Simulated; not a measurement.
Species: P2H4, charge 0, singlet.
wB97X-D3(BJ)/def2-SVP geometry:
```
P
H 1 1.4268
P 1 2.0056 2 93.46
H 3 1.4268 1 93.46 2 180.00
H 1 2.0488 2 91.69 3 60.74
H 3 2.0488 4 91.69 1 -60.74
```

Hartree-Fock and MP2 correlation energies in hartree. Open shells are spin-unrestricted; no spin-orbit coupling. Correlated methods leave the cores frozen. No relativity. The restricted determinant of H4P2 (saddle point or complex, singlet) is unstable towards broken spin symmetry in at least one set run.

```tsv
basis	X	E(HF)	E(corr, MP2)
cc-pV(T+d)Z	3	-683.61874	-0.33045
cc-pV(Q+d)Z	4	-683.62590	-0.35545
cc-pV(5+d)Z	5	-683.62760	withheld
```

**Question.** Fit E(corr) = E∞ + A/X³ to X = 3 and 4, predict X = 5, and compare with the run.

**Answer.** A = (-0.33045 - (-0.35545))/(1/27 - 1/64) = 1.1676; E∞ = -0.35545 - A/64 = -0.37369; at X = 5, E∞ + A/125 = -0.36435. The run gave -0.36611, 1.76 mEh below the prediction. The same form on X = 4 and 5 gives E∞ = -0.37729, 3.60 mEh below the first estimate.
